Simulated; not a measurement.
Reactions of C3H4F2O (`CC(F)(F)C=O`).

Computed with an electronic-structure code on PBE0-D4/def2-TZVP structures; ΔE is electronic, products minus reactants. CBS: MP2 limit from def2 TZ/QZ plus the TZ coupled-cluster correction, frozen cores. This one scheme is used for every species, atoms too. No spin–orbit coupling; open shells (•) take unrestricted orbitals. Spin–orbit coupling would lower the free atoms: a little for C, F, O. One conformer a species, not always the lowest.

Problem. Order these by ΔE at CCSD(T)/CBS, lowest first. (An estimate is asked.)
A. `CC(F)(F)C=O` → `FC[C@@H]1O[C@H]1F`
B. `CC(F)(F)C=O` + NH₃ → `CC(N)(F)C=O` + H–F
C. `CC(F)(F)C=O` → `C=C(O)C(F)F`
D. `CC(F)(F)C=O` + `CC(N)O` → `CC(O)NC=O` + `CC(F)F`
E. `CC(F)(F)C=O` → `CO/C(F)=C/F`
F. `CC(F)(F)C=O` + SiH₄ → `O=CC(F)(F)[SiH3]` + CH₄
G. `CC(F)(F)C=O` + HCl → `O=CC(F)(F)Cl` + CH₄
H. `CC(F)(F)C=O` → 3 C• + 2 F• + 4 H• + O•

Solution. D (-0.58 eV), B (-0.14 eV), F (+0.19 eV), C (+0.36 eV), G (+0.50 eV), A (+1.18 eV), E (+1.34 eV), H (+43.12 eV).

Largest T1 diagnostic: 0.014, for `O=CC(F)(F)[SiH3]`.

Wall-clock times of runs on species here: PBE0-D4/def2-TZVP relaxation (15 runs), 0.65 s to 2.8 min each. They ran on 2 to 4 threads of various AMD EPYC, Arm Neoverse and Intel Xeon processors (where recorded). Some shared hosts; development build.
